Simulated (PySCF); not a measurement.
**NMR parameters of Fe(CO)5**

Fe(CO)5, C5FeO5.

Bonds: Fe1-C2 1.797 Å, Fe1-C4 1.798 Å, Fe1-C6 1.788 Å, Fe1-C8 1.789 Å, Fe1-C10 1.789 Å, C2-O3 1.139 Å, C4-O5 1.139 Å, C6-O7 1.143 Å, C8-O9 1.143 Å, C10-O11 1.143 Å.

GIAO calculations in PySCF 2.14.0 with density-fitted response routines on the PBE0-D3(BJ)/def2-SVP structure: isolated species, non-relativistic, equivalent atoms averaged; basis pcSseg-1 (pcSseg-2 on Fe).

Question: Give the isotropic shieldings (ppm) with PBE0.

Answer: 
```json
{"atoms": "Fe1", "environment": "Fe bonded to 5 C", "PBE0": "-2639"}
{"atoms": "O3/O5/O7/O9/O11", "environment": "oxygen bonded to C", "PBE0": "-110.6"}
{"atoms": "C2/C4/C6/C8/C10", "environment": "carbon bonded to Fe, O", "PBE0": "-49.4"}
{"atoms": "HOMO–LUMO gap (eV)", "environment": "–", "PBE0": "6.15"}
```

Question: And the chemical shifts, against references computed in the same way?

Answer: 
```tsv
atoms	nucleus, reference	PBE0
O3/O5/O7/O9/O11	$^{17}$O, H2O	445.2
C2/C4/C6/C8/C10	$^{13}$C, TMS	233.8
```

The averaged C atoms aren't alike in the static structure (σ from -60 to -42 ppm); the average presumes fast exchange among these sites. Unscaled 17O shifts of doubly bonded oxygen tend to come out too high, by tens of ppm or more. Experimental scales use liquid or dissolved standards, which lie at an offset from isolated H2O (liquid H2O: subtract about 36 ppm).

Run time: the PySCF run behind this (11 atoms in its input) took 62 s of wall time on one thread (processor not recorded).
